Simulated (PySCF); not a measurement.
PySCF was given this input:
```python
from pyscf import gto, scf, solvent

mol = gto.Mole()
mol.atom = '''
    B    -0.609581   -0.589663   -0.667836
    H    -0.423362   -1.753744   -0.557983
    H    -1.747945   -0.264174   -0.664155
    C     0.337353    0.177482   -1.718720
    H     0.230220    1.263498   -1.686187
    H     0.074307   -0.128476   -2.729543
    H     1.397794   -0.049508   -1.592601
    S     0.008106    0.092068    1.190570
    H     1.318470   -0.044893    0.967477
    H     0.044611    1.387636    0.865371
'''
mol.basis = '6-31+g*'
mol.charge = 0
mol.spin = 0
mol.verbose = 4
mol.build()

mf = scf.RHF(mol)
mf = mf.PCM()
mf.with_solvent.method = 'C-PCM'
mf.with_solvent.eps = 8.93
mf.kernel()
```

### Question
Estimate the nuclear repulsion energy that HF/6-31+G*, C-PCM(dichloromethane) in PySCF returns for this input.

### Answer
102.3448 Eh

### Question
Predict the HOMO energy from HF/6-31+G*, C-PCM(dichloromethane).

### Answer
-11.32 eV

### Question
Predict the dipole moment from HF/6-31+G*, C-PCM(dichloromethane).

### Answer
4.47 D

### Question
Estimate the HOMO-LUMO gap that HF/6-31+G*, C-PCM(dichloromethane) returns for this input.

### Answer
12.93 eV

### Question
Give the Mulliken (on the basis functions themselves) charges in atom order at the level HF/6-31+G*, C-PCM(dichloromethane).

### Answer
B1 -0.01, H2 -0.08, H3 -0.08, C4 -0.82, H5 0.18, H6 0.19, H7 0.18, S8 0.03, H9 0.20, H10 0.20

### Question
Give the number of basis functions at the level HF/6-31+G*, C-PCM(dichloromethane).

### Answer
72
